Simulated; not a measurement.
Reactions of `C[O][Ga]([F])[GaH2]`.

Program: an electronic-structure code. Geometries: PBE0-D4/def2-TZVP. ΔE: electronic, gas phase. CCSD(T)/CBS is the MP2 limit (def2-TZVPP, def2-QZVPP) plus CCSD(T) − MP2 in def2-TZVPP, frozen cores. This one scheme is used for every species, atoms too. For atomizations the MP2-based limit and the directly extrapolated one differ by several kJ/mol either way, and by 10 to 25 for some Ge, Se and Sn compounds, so smaller differences from it don't rank the levels. Functionals use def2-TZVPP. No spin–orbit coupling; open shells (•) take unrestricted orbitals. Spin–orbit coupling would lower the free atoms: a little for C, F, O; clearly for Ga. For Ga outer-core shells are correlated without core-valence functions, so the limit isn't a true one: a few kJ/mol of doubt a bond, and 10 to 20 or more in all where bonds break to atoms. Scalar relativity is left out up to krypton. Each species was taken in one conformer, which may not be the lowest.

```tsv
reaction	CCSD(T)/CBS(def2) (eV)
`C[O][Ga]([F])[GaH2]` + H₂ → `[F][GaH][GaH2]` + CH₃OH	0.53
`C[O][Ga]([F])[GaH2]` → C• + F• + 2 Ga• + 5 H• + O•	?
`C[O][Ga]([F])[GaH2]` → `[F][GaH][GaH2]` + `C=O`	1.82
`C[O][Ga]([F])[GaH2]` + `C=CNC` → `C=C[NH][GaH2]` + `C[O][Ga]([CH3])[F]`	?
`C[O][Ga]([F])[GaH2]` + `O[SiH](F)[SiH3]` → `C[O][Ga]([F])[F]` + `O[SiH]([SiH3])[GaH2]`	1.31
`C[O][Ga]([F])[GaH2]` + H–F → `C[O][Ga]([F])[F]` + `[GaH3]`	?
`C[O][Ga]([F])[GaH2]` → `C[O][Ga][F]`• + `[GaH2]`•	3.20
`C[O][Ga]([F])[GaH2]` + H₂O → `C[O][Ga]([OH])[F]` + `[GaH3]`	0.12
`C[O][Ga]([F])[GaH2]` + HCl → `C[O][Ga]([F])[Cl]` + `[GaH3]`	-0.48
`C[O][Ga]([F])[GaH2]` + H₂S → `C[O][Ga]([F])[SH]` + `[GaH3]`	-0.31
```

Question: Fill in the missing values. (An estimate is asked.)

Answer: The calculation gave: `C[O][Ga]([F])[GaH2]` → C• + F• + 2 Ga• + 5 H• + O•: +33.12 eV; `C[O][Ga]([F])[GaH2]` + `C=CNC` → `C=C[NH][GaH2]` + `C[O][Ga]([CH3])[F]`: -0.93 eV; `C[O][Ga]([F])[GaH2]` + H–F → `C[O][Ga]([F])[F]` + `[GaH3]`: -0.05 eV.

Largest T1 diagnostic: 0.017, for `C[O][Ga][F]`•.

Wall-clock times of runs on species here (2 to 11 atoms): PBE0-D4/def2-TZVPP single point (21 runs), 0.05 to 10 s each on 2 to 4 threads; PBE0-D4/def2-TZVP vibrational analysis (20 runs), 0.15 s to 5.2 min each on 2 to 4 threads, plus one NVIDIA H100 GPU for 3 of the runs. They ran on various AMD EPYC, Arm Neoverse and Intel Xeon processors (where recorded). Some hosts and some GPUs were shared, and the program was a development build.
